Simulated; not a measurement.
Harmonic frequencies (cm⁻¹) at PBE0-D4/def2-TZVP from the program: 45, 58, 99, 123, 208, 332, 373, 465, 496, 563, 601, 617, 650, 771, 819, 843, 935, 1035, 1126, 1305, 1425, 1460, 1903, 1917, 2181, 2201, 2578, 3001, 3078, 3132.

Each molecule was computed in one conformer, which needn't be the lowest.

Which molecule is it?
A. `CNC(S)S`
B. `CB[SiH2][AlH2]`
C. `C[SiH]1[BH][AlH]1`
D. `[BH2][AlH][CH2][SiH3]`

B.

Wall times of runs on species here: PBE0-D4/def2-TZVP vibrational analysis (4 runs), 3 to 4.4 min each. They ran on 2 to 4 threads of Arm Neoverse V1 or Arm Neoverse V2 (where recorded). Some shared hosts; development build.
